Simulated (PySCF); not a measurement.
NICS in rings of unrelated molecules.

NICS is the negative of the GIAO shielding at a point without a nucleus: at the ring centre (0) and 1 Å above and below it (1); zz is the component along the ring normal. Level: GIAO PBE0/pcSseg-1 (PySCF, non-relativistic, gas phase) on the GFN2-xTB geometries, one conformer each. Atom numbers follow the mapped SMILES.

Task: Order these rings by mean NICS(1)zz, lowest (most negative) first (ppm).
A. ring C3–C4–S5–C6–C11 in `[CH3:1][S:2][c:3]1[cH:4][s:5][c:6]([S:7](=[O:8])(=[O:9])[Cl:10])[cH:11]1`
B. ring C3–C4–P6 in `[CH2:1]=[CH:2][C:3]1=[C:4]([CH3:5])[P:6]1[NH:7][CH3:8]`
C. ring C5–C6–C8–C9 in `[CH2:1]=[N:2][Si@@H:3]([Cl:4])[C:5]1=[C:6]([Cl:7])[CH2:8][CH2:9]1`
D. ring Si2–C8–Si9–C10 in `[CH3:1][Si:2]1([C:3]([F:4])=[C:5]([F:6])[F:7])[CH2:8][SiH2:9][CH2:10]1`
E. ring C3–C4–C11–C9 in `[CH3:1][O:2][C@@H:3]1[C@@H:4]2[CH2:5][C@@H:6]([F:7])[CH2:8][C@@:9]1([F:10])[CH2:11]2`
F. ring N3–C4–P5–C6–C8 in `[CH3:1][CH2:2][n:3]1[cH:4][p:5][c:6]([CH3:7])[cH:8]1`
G. ring P2–C3–C4–C5–C7 in `[CH3:1][P@@H+:2]1[CH2:3][CH:4]=[C:5]([F:6])[CH2:7]1` (charge +1)

Result: F (-26.0), A (-22.6), B (-18.5), E (-5.1), G (-2.0), C (-0.3), D (3.4).

| SMILES | ring | NICS(0) | NICS(1) | NICS(1)zz | HOMA | rms pucker (Å) | ring atoms with four or more neighbours |
| --- | --- | --- | --- | --- | --- | --- | --- |
| CCn1cpc(C)c1 | 5-membered ring with N and P; formal bonds all aromatic | -12.1 | -10.6 | -26.0 | 0.81 | 0.00 | 0 |
| CSc1csc(S(=O)(=O)Cl)c1 | 5-membered ring with S; formal bonds all aromatic | -12.5 | -10.6 | -22.6 | 0.82 | 0.00 | 0 |
| C=CC1=C(C)P1NC | 3-membered ring with P; formal bonds 1 double, 2 single | -25.3 | -9.4 | -18.5 | -0.83 | 0.00 | 0 |
| CO[C@@H]1[C@@H]2C[C@@H](F)C[C@@]1(F)C2 | 4-membered carbocycle; formal bonds all single | -10.8 | -4.9 | -5.1 | – | 0.19 | 4 |
| C[P@@H+]1CC=C(F)C1 | 5-membered ring with P; formal bonds 1 double, 4 single | -5.8 | -3.7 | -2.0 | – | 0.07 | 3 |
| C=N[Si@@H](Cl)C1=C(Cl)CC1 | 4-membered carbocycle; formal bonds 1 double, 3 single | -2.2 | -2.7 | -0.3 | – | 0.00 | 2 |
| C[Si]1(C(F)=C(F)F)C[SiH2]C1 | 4-membered ring with 2 Si; formal bonds all single | 0.6 | -1.0 | 3.4 | – | 0.00 | 4 |

NICS(0) gives another order. The isotropic NICS(1) ties some rings at the printed digit and otherwise keeps the order. HOMA uses Krygowski's 1993 parameters; it is left out where a ring has a four-coordinate atom, a triple bond, no multiple bond or a kind of bond without parameters. NICS(1) and NICS(1)zz are means over the two faces.

Run times: 7 timed runs behind this (PBE0/pcSseg-1 NMR shielding; inputs of 16 to 23 atoms) took 26 s to 2.5 min of wall time each (median 99 s), on one thread of Intel Xeon at 2.5 GHz (where recorded). Some hosts were shared with other jobs, which can slow a run.
